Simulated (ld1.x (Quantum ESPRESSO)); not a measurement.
# Logarithmic derivatives: Cm (Z = 96), RRKJ

Cm, norm-conserving RRKJ (Kleinman–Bylander form), made with ld1.x (Quantum ESPRESSO) 7.5 (PW91, scalar-relativistic). Core [Xe] 4f14 5d10, reference 5f7 6s2 6p6 6d2 7s1 7p0. Waves: 6s (bound): rc 2.35 bohr; 6p (bound): rc 2.60 bohr; 5f (bound): rc 1.35 bohr; 6d (bound): rc 2.50 bohr. Local part: the d channel. Core correction: Bessel-smoothed model core inside 1.25 bohr.

Occupied shells without a wave of their own: 7s. They enter only through the test configuration that unscreens the potential, and ld1.x also counts them in the model core charge.

The phase is arctan(r·u′/u) with u = r·R(r), unwrapped; energies in Ry, scanned from -6 to 5 Ry. A pole is an energy at which the radial function vanishes at the test radius. The pseudo phase is shifted by a multiple of π to meet the all-electron one at the reference energy, and phase errors are pseudo minus all-electron; the curves can meet again beyond the range given. Levels narrower than the energy grid can be missing from the lists of poles.

| channel | radius (bohr) | reference energy (Ry) | poles, all-electron | poles, pseudo | unbroken range about the reference energy with phases within 0.05 rad | phase error 1 Ry above the reference energy (rad) |
| --- | --- | --- | --- | --- | --- | --- |
| s | 2.83 | -4.07 | -4.01, 2.83 | -4.01, 1.61 | below -1.2 | -0.003 |
| p | 2.83 | -1.86 | -1.59, 4.93 | -1.59, 4.12 | below 0.5 | -0.004 |
| d | 2.83 | -0.12 | 1.08 | 1.06 | below 3.0 | -0.003 |
| f | 2.83 | -0.45 | -0.36, 4.41 | -0.36 | below 1.2 | +0.012 |

The potential misses its own reference levels by up to 1.0 eV. ld1.x takes every shell without a wave as core, so the model core holds the 7s electrons as well and exchange and correlation see them twice. This cancels in the reference configuration, but the file is broken for other ones, and its errors say nothing about a proper core correction.

Phases in the f channel:

| E (Ry) | all-electron | pseudo |
| --- | --- | --- |
| -6.00 | 1.433 | 1.433 |
| -5.48 | 1.427 | 1.427 |
| -4.96 | 1.421 | 1.421 |
| -4.44 | 1.413 | 1.413 |
| -3.92 | 1.404 | 1.404 |
| -3.40 | 1.393 | 1.394 |
| -2.88 | 1.380 | 1.381 |
| -2.36 | 1.363 | 1.364 |
| -1.84 | 1.340 | 1.340 |
| -1.32 | 1.301 | 1.302 |
| -0.80 | 1.192 | 1.194 |
| -0.28 | -1.680 | -1.678 |
| 0.24 | -1.862 | -1.856 |
| 0.76 | -1.989 | -1.971 |
| 1.28 | -2.237 | -2.175 |
| 1.80 | -2.992 | -2.721 |
| 2.32 | -4.056 | -3.794 |
| 2.84 | -4.428 | -4.311 |
| 3.36 | -4.575 | -4.502 |
| 3.88 | -4.656 | -4.597 |
| 4.40 | -4.712 | -4.657 |
| 4.92 | -4.758 | -4.700 |

Time and hardware: the run behind this took 4.7 s of wall time on one thread (processor not recorded).
